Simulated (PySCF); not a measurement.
Stepwise substitution at one centre (In Cl-N(CH3)2). Gas-phase values, no solvent. One relaxed conformer stands for each flexible species; it need not be the lowest. Strings in code marks are SMILES.

The S1–T1 gap (TDA) from two functionals at the same geometries (PBE0-D3(BJ)/def2-SVP), both in PySCF: PBE-D3(BJ)/def2-TZVP and TPSSh-D3(BJ)/def2-TZVP. Excitations are Tamm–Dancoff values on a coarser integration grid. The basis has no diffuse functions, so Rydberg states are missing or too high.

```
species                                                                                                   PBE-D3(BJ)/def2-TZVP (eV)  TPSSh-D3(BJ)/def2-TZVP (eV)
--------------------------------------------------------------------------------------------------------  -------------------------  ---------------------------
0 of 3 Cl replaced by N(CH3)2 (`[Cl][In]([Cl])[Cl]`)                                                                           0.30                         0.32
1 of 3 Cl replaced by N(CH3)2 (`C[N](C)[In]([Cl])[Cl]` (C–N–In–Cl torsion 180°))                                               0.37                         0.39
2 of 3 Cl replaced by N(CH3)2 (`[Cl][In]([N](C)C)[N](C)C` (C–N–In–Cl torsion -4°, Cl–In–N–C torsion 4°))                       0.34                         0.37
3 of 3 Cl replaced by N(CH3)2 (`C[N]([In]([N](C)C)[N](C)C)C`)                                                                  0.33                         0.37
```

Over these rows, drawn at random from the members with no instability flagged (it was tested for open shells, ions and some series alone), PBE minus TPSSh-D3(BJ): mean -0.03 eV, from -0.04 eV to -0.02 eV.
